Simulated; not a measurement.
The same group exchange along the group B, Al, Ga, In.

Computed with an electronic-structure code on PBE0-D4/def2-TZVP structures; ΔE is electronic, products minus reactants. CBS: MP2 limit from def2 TZ/QZ plus the TZ coupled-cluster correction, frozen cores. DFT in def2-TZVPP. B3LYP here is the variant with VWN-RPA as its local correlation; programs differ in this. def2 core potentials past Kr. For Br, Ga, In outer-core shells are correlated without core-valence functions, which leaves a few kJ/mol of doubt a bond. Scalar relativity is left out up to krypton. Each species was taken in one conformer, which may not be the lowest.

| reaction | B3LYP-D4 (kJ/mol) | CCSD(T)/def2-SVP (kJ/mol) | MP2/CBS(def2) (kJ/mol) | B2PLYP (kJ/mol) | CCSD(T)/CBS(def2) (kJ/mol) |
| --- | --- | --- | --- | --- | --- |
| `CB(N)N` + `BrC(Br)Br` → `NB(N)Br` + `CC(Br)Br` | -130 | -152 | -137 | -133 | -135 |
| `[CH3][Al]([NH2])[NH2]` + `BrC(Br)Br` → `[NH2][Al]([NH2])[Br]` + `CC(Br)Br` | -214 | -239 | -222 | -219 | -221 |
| `[CH3][Ga]([NH2])[NH2]` + `BrC(Br)Br` → `[NH2][Ga]([NH2])[Br]` + `CC(Br)Br` | -191 | -217 | -189 | -194 | -190 |
| `[CH3][In]([NH2])[NH2]` + `BrC(Br)Br` → `[NH2][In]([NH2])[Br]` + `CC(Br)Br` | -208 | -234 | -207 | -210 | -210 |

Largest T1 diagnostic: 0.013, for `[CH3][In]([NH2])[NH2]`.

Wall-clock times of runs on species here (5 to 11 atoms): PBE0-D4/def2-TZVPP single point (10 runs), 1.1 to 4.2 s each; PBE0-D4/def2-TZVP vibrational analysis (10 runs), 41 s to 3.9 min each. They ran on 2 to 4 threads of various AMD EPYC and Arm Neoverse processors (where recorded). Some hosts were shared, and the program was a development build.
